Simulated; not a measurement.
**Ligand exchange: C3H7N + Si(CH3)(SiH3)F2 → C3H9NSi + SiH(CH3)F2**

Gas-phase species: C3H7N (allylamine) `C=CCN`, singlet; Si(CH3)(SiH3)F2, singlet; C3H9NSi `C=CCN[SiH3]`, singlet; SiH(CH3)F2, singlet. The partners trade H for SiH3: N–H and Si–SiH3 bonds give way to N–SiH3 and Si–H.

Shapes, held fixed at every level: PBE0-D4/def2-TZVP. Flexible molecules stand in one conformer, not always the lowest. Programs: an electronic-structure code. The zero-point and thermal change to 298 K, harmonic and unscaled (PBE0-D4/def2-TZVP), is -5.6 kJ/mol.

| level | kind | ΔH(298 K) (kJ/mol) | less CCSD(T)/CBS estimate |
| --- | --- | --- | --- |
| HF/def2-SVP | Hartree–Fock | -79.1 | -10.1 |
| BHLYP-D4/def2-TZVPP | global hybrid | -73.8 | -4.8 |
| PBE0-D4/def2-TZVPP | global hybrid | -55.7 | +13.3 |
| wB97M-V/def2-TZVPP | range-separated hybrid | -71.2 | -2.2 |
| MP2/def2-SVP | perturbation theory | -78.2 | -9.2 |
| MP2/def2-TZVPP | perturbation theory | -79.6 | -10.6 |
| CCSD/def2-TZVPP | coupled cluster or CI | -71.0 | -2.0 |
| CCSD(T)/CBS estimate | coupled cluster or CI | -69.0 | 0.0 |

The highest level, CCSD(T)/CBS estimate, gives ΔH(298 K) = -69.0 kJ/mol; the levels span -79.6 to -55.7. The column of differences is taken from that level and isn't an error. No measured value is set beside it here. The CBS estimate extrapolates MP2 from def2-TZVPP and def2-QZVPP and adds CCSD(T) − MP2 in the triple-zeta set, cores frozen.

Run times: 28 timed runs behind this (inputs of 8 to 14 atoms) took 1.9 s to 5.4 min of wall time each (median 11 s), on 2 to 4 threads of AMD EPYC 7R13 or Arm Neoverse V1 (where recorded), plus one NVIDIA H100 GPU for one of the runs. Some hosts and some GPUs were shared with other jobs. The program was a development build.
